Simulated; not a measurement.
Born–Oppenheimer molecular dynamics of CH₆FGa (9 atoms, charge 0, multiplicity 1). It starts at the highest image of a converged band. Of that band: A vibrational analysis at the climbing image gives 2 clearly imaginary modes (900i, 55i cm⁻¹): a point of higher order, so a lower path passes nearby.

The calculation used RKS PBE0-D4/def2-SVP.

```yaml
ensemble: NVE (velocity Verlet)
time_step: 0.5 fs
steps_asked: 200
starting_velocities_drawn_for: 100 K
seed: 6867
```

First frame:

```xyz
9
Properties=species:S:1:pos:R:3
Ga 0.046 -0.225 -0.139
H -0.048 0.097 1.615
H 1.509 0.026 -0.612
C -1.705 -0.011 -0.973
H -2.226 -0.981 -0.979
H -2.317 0.698 -0.396
H -1.626 0.354 -2.007
F 0.046 -1.930 0.942
H -0.012 -0.939 1.571
```

(1) How far do the bonds stretch over the last three quarters of this one trajectory? (Pairs bonded in most of those frames.)

Answers

(1) 
```csv
bond,mean (Å),spread (Å),shortest,longest
Ga1–H2,1.591,0.022,1.56,1.64
Ga1–H3,1.579,0.010,1.56,1.60
Ga1–C4,1.966,0.014,1.95,1.99
C4–H5,1.104,0.016,1.08,1.13
C4–H6,1.102,0.021,1.07,1.14
C4–H7,1.102,0.011,1.08,1.12
F8–H9,0.929,0.010,0.92,0.96
```

Mean temperature of the second half: 187 K. The conserved energy stayed within 0.083 meV per atom of its start (net change 0.029 meV per atom), so the integration is sound. The kinetic energy rose, since the run started high on the potential surface and went downhill. It ends in pieces (CH5Ga + FH), so much of that is their flight and rotation, not heat. A run of 0.1 ps of so small a system gives no equilibrium averages. The orbitals stay closed-shell, which can raise the energy where a bond breaks towards radicals; this wasn't checked here.

Run time: 4.8 min on 2 threads of Arm Neoverse V2, with other jobs on the host, peak memory 0.18 GiB.
